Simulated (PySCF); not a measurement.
## Dipole polarisabilities along the 6p block

Calculated with PySCF 2.14 for the ground configurations, without spin-orbit coupling: coupled response for Hartree-Fock and DFT, finite fields for MP2 and CCSD(T), with Tl 5s2 5p6 5d10; Pb 5s2 5p6 5d10; Bi 5s2 5p6 5d10; At 5s2 5p6 5d10; Rn 5s2 5p6 5d10 frozen. Mean α in bohr³, C₆ of like pairs in atomic units.

| species | α UHF | α PBE | α PBE0 | α MP2 | α CCSD(T) | α recommended (Schwerdtfeger and Nagle) | C₆ UHF | C₆ PBE | C₆ PBE0 |
| --- | --- | --- | --- | --- | --- | --- | --- | --- | --- |
| Tl [Xe] 4f14 5d10 6s2 6p1 (aug-cc-pVQZ-PP with ECP60MDF, ECP) | 76.80 | 86.04 | 78.92 | 75.66 | 75.16 | 50 ± 2 | 833.4 | 890.2 | 822.9 |
| Pb [Xe] 4f14 5d10 6s2 6p2 (aug-cc-pVQZ-PP with ECP60MDF, ECP) | 62.86 | 69.83 | 65.38 | 62.72 | 63.03 | 47 ± 3 | 741.1 | 813.3 | 759.8 |
| Bi [Xe] 4f14 5d10 6s2 6p3 (aug-cc-pVQZ-PP with ECP60MDF, ECP) | 50.19 | 55.63 | 52.59 | 50.41 | 50.76 | 48 ± 4 | 604.8 | 671.8 | 631.6 |
| Po [Xe] 4f14 5d10 6s2 6p4 (aug-cc-pVQZ-DK3, spin-free X2C) | 44.53 | n/a | n/a | n/a | n/a | 44 ± 4 | 541.9 | n/a | n/a |
| At [Xe] 4f14 5d10 6s2 6p5 (aug-cc-pVQZ-PP with ECP60MDF, ECP) | 38.33 | 41.92 | 40.11 | 39.41 | 39.47 | 42 ± 4 | 467.4 | 518.3 | 492.6 |
| Rn [Rn] (aug-cc-pVQZ-PP with ECP60MDF, ECP) | 32.82 | 35.74 | 34.32 | 33.83 | 33.84 | 35 ± 2 | 397.1 | 439.0 | 418.8 |

Hartree-Fock lacks correlation. MP2 and CCSD(T) carry the error of the frozen core. All values carry a basis error, and heavy open shells lack spin-orbit coupling.

Timing: 3 of the runs behind this (PySCF) needed 33 to 53 s of wall time each, on one thread of Arm Neoverse N1. The hosts were shared, so the times are rough. Work shared with other runs, such as the integrals, isn't counted.
